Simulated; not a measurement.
Ideal-gas functions of FH4O2Si2, SMILES `O[Si](O)(F)[SiH2]` radical at 400 K and 1 bar, from a frequency run at PBE0-D4/def2-TZVP.

Molar mass 111.2 g/mol, point group C1 (symmetry number 1), electronic degeneracy 2, moments of inertia 128.239, 234.562, 239.317 u Å². Harmonic wavenumbers (cm⁻¹, unscaled): 94, 138, 156, 195, 242, 301, 316, 341, 463, 487, 520, 778, 814, 853, 913, 938, 987, 2217, 2242, 3896, 3923.

Use S(trans) = R[1.5 ln M + 2.5 ln T − 1.1517]; rotational temperatures θ = 24.2544 K / I; S(rot) = R[ln(√π/σ · √(T³/θAθBθC)) + 1.5]; for each mode x = 1.438777 ν̃/T, S = R[x/(eˣ − 1) − ln(1 − e⁻ˣ)] and H = RT x/(eˣ − 1); 1 cm⁻¹ = 0.0119627 kJ/mol; R = 8.31446 J/(mol·K).

Problem. By hand: the entropy, in J/(mol·K).

Solution. Translation 173.7. Rotation: θ = 0.1891, 0.1034, 0.1013 K, giving 117.8. Vibration, mode by mode: 17.37, 14.22, 13.23, 11.43, 9.73, 8.05, 7.68, 7.12, 4.97, 4.64, 4.22, 2.03, 1.83, 1.64, 1.38, 1.28, 1.12, 0.03, 0.02, 0.00, 0.00, in all 112.0. Electronic 5.8. Sum 409.3 J/(mol·K).

Problem. By hand: H − E and G − E in kJ/mol, counted from the electronic energy.

Solution. Zero-point energy ½ × 20814 × 0.0119627 = 124.5; thermal vibration 24.0; translation, rotation and pV give 4 RT = 13.3. H − E = 161.8 kJ/mol, and G − E = 161.8 − 400 × 409.3/1000 = -1.9 kJ/mol.

Vibration gives 27 % of the entropy, 31.6 J/(mol·K) of it from the modes under 150 cm⁻¹: soft modes count most, and the harmonic formula is weakest for them. The sum counts one conformer and one mirror image; others add a mixing term.

Wall-clock times of runs on this molecule (9 atoms): PBE0-D4/def2-TZVP relaxation, 33 s on one NVIDIA H100 GPU, with 2 threads; PBE0-D4/def2-TZVP vibrational analysis, 4.7 min on 2 threads. The processor was AMD EPYC 7R13 (where recorded). Some hosts and some GPUs were shared, and the program was a development build.
